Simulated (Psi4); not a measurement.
Input for Psi4:
```
memory 2 GB

molecule {
0 4
P     0.00000000    0.00000000    0.00000000
}

set {
  basis 6-31g**
  reference uks
}

energy('dsd-pbep86')
print_variables()
```

Question: What does this run give for the total energy, number of basis functions, SCF-reference <S^2>?

Answer: 
```yaml
total_energy: -340.9493 Eh
number_of_basis_functions: 19
SCF-reference <S^2>: 3.750
```

These values belong to the state on which the SCF converged, which isn't shown to be the lowest.
